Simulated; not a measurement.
`[SiH3][C@H]1[O][Ge@@H]1[Cl]` + `CCN` → `CCN[SiH3]` + `[Cl][GeH]1[CH2][O]1`  (ligand exchange at the Si–C bond)

Isolated molecules relaxed with PBE0-D4/def2-TZVP; ΔE leaves out vibrations. CCSD(T)/CBS adds triple-zeta CCSD(T) − MP2 to the extrapolated MP2 energy (def2 sets, frozen cores). Functionals use def2-TZVPP. B3LYP here is the variant with VWN-RPA as its local correlation; programs differ in this. For Ge outer-core shells are correlated without core-valence functions, which leaves a few kJ/mol of doubt a bond. Scalar relativity is left out up to krypton. One conformer a species, not always the lowest.

`[SiH3][C@H]1[O][Ge@@H]1[Cl]`:

Cartesian coordinates in Å:
```
Si -0.540 -1.476 -0.514
C -0.426 0.096 0.496
O 0.755 0.217 1.354
Ge 0.791 1.484 0.070
Cl 0.460 3.446 0.829
H -0.697 -2.658 0.373
H -1.708 -1.378 -1.428
H 0.707 -1.626 -1.309
H -1.342 0.447 0.980
H 2.001 1.447 -0.850
```

`CCN`:

Z-matrix (Å, degrees):
```
C
C 1 1.521
H 1 1.094 2 110.9
H 1 1.094 2 111.5 3 120.1
H 1 1.094 2 110.9 3 -119.7
N 2 1.454 1 115.8 3 59.8
H 2 1.095 1 109.6 3 -178.0
H 2 1.095 1 109.6 3 -62.3
H 6 1.013 2 110.3 1 -58.7
H 6 1.013 2 110.3 1 58.7
```

`CCN[SiH3]`:

Cartesian coordinates in Å:
```
C 0.944 -0.566 -1.627
C -0.168 -0.540 -0.597
N -0.096 0.634 0.249
Si -0.650 0.671 1.871
H 1.921 -0.548 -1.139
H 0.880 -1.461 -2.251
H 0.881 0.303 -2.288
H -0.088 -1.423 0.047
H -1.140 -0.622 -1.106
H -0.089 1.499 -0.269
H -0.277 1.993 2.439
H 0.006 -0.433 2.623
H -2.124 0.494 2.050
```

`[Cl][GeH]1[CH2][O]1`:

Cartesian coordinates in Å:
```
Cl 0.293 0.457 2.541
Ge 0.708 0.008 0.499
C -0.719 -0.280 -0.704
O -0.207 1.064 -0.654
H 2.207 -0.042 0.254
H -0.562 -0.801 -1.648
H -1.719 -0.406 -0.289
```

Q: Is it downhill or uphill in electronic energy at CCSD(T)/CBS, and by how much? (Estimate.)

A: the program gave: Downhill: ΔE = -0.46 eV.

Q: What do these levels give: B3LYP, CCSD/def2-TZVPP, CCSD(T)/def2-TZVPP, HF/def2-QZVPP, MP2/CBS(def2), CCSD/CBS(def2)? (Best estimate.)

A: The calculation gave: B3LYP -0.51, CCSD/def2-TZVPP -0.49, CCSD(T)/def2-TZVPP -0.47, HF/def2-QZVPP -0.61, MP2/CBS(def2) -0.47, CCSD/CBS(def2) -0.48 eV.

Largest T1 diagnostic among the species: 0.013.

In def2-TZVPP, CCSD(T) changes the Hartree–Fock value by +0.14 eV (the triples alone add +0.03 eV) and MP2 changes it by +0.12 eV. From PBE to PBE0 (25 % exact exchange), in def2-TZVPP and without D4, ΔE moves by −0.04 eV.

Wall times of runs on species here (7 to 13 atoms): PBE0-D4/def2-TZVPP single point (4 runs), 1.2 to 10 s each; MP2/def2-QZVPP single point (4 runs), 8.5 to 50 s each; PBE0-D4/def2-TZVP relaxation (4 runs), 7.5 s to 1.7 min each; PBE0-D4/def2-TZVP vibrational analysis (3 runs), 47 s to 5 min each; CCSD(T)/def2-TZVPP single point (4 runs), 19 s to 4.1 min each. They ran on 2 to 4 threads of various AMD EPYC processors (where recorded). Some hosts were shared, and the program was a development build.
